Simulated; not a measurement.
The gradient vanishes at this geometry of Ti2H8, here in pieces H4Ti + H4Ti (point group D4d).

```xyz
10

Ti     0.0000     0.0000    -2.7066
Ti     0.0000     0.0000     2.7066
H      1.4732     0.0000    -1.9084
H      0.0000     1.4732    -1.9084
H     -1.4732     0.0000    -1.9084
H      0.0000    -1.4732    -1.9084
H      1.0417     1.0417     1.9084
H     -1.0417     1.0417     1.9084
H     -1.0417    -1.0417     1.9084
H      1.0417    -1.0417     1.9084
```
Charge 0, spin multiplicity 1.

Q: Is this stationary point a minimum or a saddle point for PBE0-D3(BJ)/def2-TZVP, restricted? Give the evidence from the Hessian.

A: Saddle of order 2, 75i, 75i cm⁻¹. Modes (cm⁻¹): 75i, 75i, 16, 19, 50, 50, 184, 184, 187, 187, 535, 535, 705, 708, 708, 728, 1678, 1678, 1753, 1753, 1764, 1764, 1822, 1822. The lowest imaginary mode moves mainly H3, H5, H7, H8, H10. Stepping along it and relaxing lowers the energy by 86.6 kcal/mol: the atoms rearrange to a network that is three-dimensional, 12 bonds (3 H with 2 neighbours, 1 Ti with 6 neighbours, 1 Ti with 7 neighbours), and the point group is then Cs (saddle of order 2, 236i, 140i cm⁻¹). Further pushes lead 8.84 kcal/mol lower still, to a minimum (three-dimensional, 12 bonds (3 H with 2 neighbours, 1 Ti with 6 neighbours, 1 Ti with 7 neighbours); Cs). The finite-difference Hessian keeps the D3 coordination weights fixed.
